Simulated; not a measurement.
Reactions of `C=NC#CC`.

Gas-phase electronic energies from the program, PBE0-D4/def2-TZVP geometries. CCSD(T)/CBS adds triple-zeta CCSD(T) − MP2 to the extrapolated MP2 energy (def2 sets, frozen cores). This one scheme is used for every species, atoms too. DFT in def2-TZVPP. Open shells (•) are unrestricted, without spin–orbit coupling. Spin–orbit coupling would lower the free atoms: a little for C. One conformer a species, not always the lowest.

```json
{"reaction": "`C=NC#CC` → `N#CC1CC1`", "ωB97M-V (kcal/mol)": "-35.1", "B2PLYP (kcal/mol)": "-31.6", "CCSD(T)/CBS(def2) (kcal/mol)": "-33.8"}
{"reaction": "`C=NC#CC` → `CC=C=C=N`", "ωB97M-V (kcal/mol)": "-3.6", "B2PLYP (kcal/mol)": "-3.8", "CCSD(T)/CBS(def2) (kcal/mol)": "-2.7"}
{"reaction": "`C=NC#CC` → `C=CN1C=C1`", "ωB97M-V (kcal/mol)": "42.4", "B2PLYP (kcal/mol)": "47.2", "CCSD(T)/CBS(def2) (kcal/mol)": "42.4"}
{"reaction": "`C=NC#CC` → `C/C=C/C#N`", "ωB97M-V (kcal/mol)": "-41.8", "B2PLYP (kcal/mol)": "-41.2", "CCSD(T)/CBS(def2) (kcal/mol)": "-42.4"}
{"reaction": "`C=NC#CC` → 4 C• + 5 H• + N•", "ωB97M-V (kcal/mol)": "1021.7", "B2PLYP (kcal/mol)": "1014.7", "CCSD(T)/CBS(def2) (kcal/mol)": "1015.0"}
{"reaction": "`C=NC#CC` → pyrrole", "ωB97M-V (kcal/mol)": "-55.8", "B2PLYP (kcal/mol)": "-51.4", "CCSD(T)/CBS(def2) (kcal/mol)": "-54.0"}
{"reaction": "`C=NC#CC` + BH₃ → `BC#CC` + `C=N`", "ωB97M-V (kcal/mol)": "-27.4", "B2PLYP (kcal/mol)": "-26.3", "CCSD(T)/CBS(def2) (kcal/mol)": "-27.4"}
{"reaction": "`C=NC#CC` + H₂S → `CC#CS` + `C=N`", "ωB97M-V (kcal/mol)": "-1.0", "B2PLYP (kcal/mol)": "0.0", "CCSD(T)/CBS(def2) (kcal/mol)": "-1.3"}
{"reaction": "`C=NC#CC` → `C=CCC#N`", "ωB97M-V (kcal/mol)": "-38.4", "B2PLYP (kcal/mol)": "-36.3", "CCSD(T)/CBS(def2) (kcal/mol)": "-39.0"}
```

Largest T1 diagnostic: 0.015, for `CC=C=C=N`.

Wall-clock times of runs on species here (3 to 10 atoms): PBE0-D4/def2-TZVPP single point (12 runs), 0.25 to 7.5 s each; wB97M-V/def2-TZVPP single point (12 runs), 0.7 to 21 s each; PBE0-D4/def2-TZVP relaxation (12 runs), 0.6 to 80 s each; PBE0-D4/def2-TZVP vibrational analysis (11 runs), 2.9 s to 6.1 min each. They ran on 2 to 4 threads of various AMD EPYC, Arm Neoverse and Intel Xeon processors (where recorded). Some hosts were shared with other jobs. The program was a development build.
